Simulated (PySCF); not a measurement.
`C=C[Te]CO[SiH3]`. Computed with PySCF 2.14.0, PBE0-D3(BJ)/def2-SVP geometry optimisation, gas phase, def2 core potentials past Kr.

```
atom  x, y, z in Å
C1     3.2803    0.2932   -0.1916
C2     1.9972   -0.0479   -0.3128
Te3    1.1735   -1.9054    0.2368
C4    -0.7493   -1.0036    0.6816
O5    -1.2607   -0.3650   -0.4403
Si6   -2.5690    0.6777   -0.3959
H7     3.6353    1.2591   -0.5663
H8     4.0253   -0.3600    0.2725
H9     1.2650    0.6172   -0.7843
H10   -1.3904   -1.8345    1.0270
H11   -0.5870   -0.3078    1.5233
H12   -2.7182    1.2117   -1.7744
H13   -3.8092   -0.0461    0.0217
H14   -2.3088    1.7847    0.5764
```

Task: Work out the bond lengths C1=C2, C1–H8, C2–Te3, C4–O5, C4–H11, O5–Si6, Si6–H12, Si6–H13 in Å.

Result: For C1=C2 the difference vector is (-1.2831, -0.3411, -0.1212) Å, of length 1.3332 Å. C1=C2 1.333; C1–H8 1.094; C2–Te3 2.105; C4–O5 1.389; C4–H11 1.104; O5–Si6 1.674; Si6–H12 1.486; Si6–H13 1.495 Å.

Task: Where is the centre of mass (commonest isotopes), and what is the radius of gyration?

Result: Mass 217.941 u; centre at (0.518, -1.107, 0.069) Å; Rg = √(Σ m r²/M) = 1.972 Å. As Ia + Ib + Ic = 2 Σ m r², the three principal moments sum to 1694.6 u·Å².

Task: Give the dihedral angles H10–C4–O5–Si6, C4–O5–Si6–H14, H9–C2–Te3–C4.

Result: H10–C4–O5–Si6 74° (synclinal); C4–O5–Si6–H14 56° (synclinal); H9–C2–Te3–C4 -33° (synclinal). Dihedral signs follow IUPAC: positive where, seen along the central bond, the front bond turns clockwise onto the rear one.

Task: How far are the heavy atoms from their best plane (unweighted least squares)?

Result: 0.272 Å rms; C1 0.15, C2 0.09, Te3 0.23, C4 0.48, O5 0.35, Si6 0.04 Å (magnitudes).

Task: What is the repulsion energy of the bare nuclei, Σ ZA·ZB/RAB?

Result: 624.22 Eh over 91 pairs, with full nuclear charges and distances in bohr; the largest single term is 83.91 Eh (Te3 with Si6).

Task: How far apart are these pairs, which share no bond: C1···O5, C2···H7, Te3···H7, Te3···H13, O5···H14?

Result: C1···O5 4.595 Å (4 bonds apart); C2···H7 2.111 Å (2 bonds apart); Te3···H7 4.089 Å (3 bonds apart); Te3···H13 5.323 Å (4 bonds apart); O5···H14 2.599 Å (2 bonds apart).

Task: Write the matrix of distances between heavy atoms (Å, lower triangle).

Result: 
```
C1    0.000
C2    1.333  0.000
Te3   3.075  2.105  0.000
C4    4.322  3.073  2.170  0.000
O5    4.595  3.276  2.959  1.389  0.000
Si6   5.865  4.624  4.591  2.702  1.674  0.000
```

PBE0-D3(BJ)/def2-SVP frequencies: not computed here. One conformer, not necessarily the lowest.

Cost: the PBE0-D3(BJ)/def2-SVP geometry optimisation behind this (14 atoms in its input) took 96 s of wall time on one thread of Arm Neoverse V1, with a peak memory of 0.56 GiB. The host was shared with other jobs, which can slow a run.
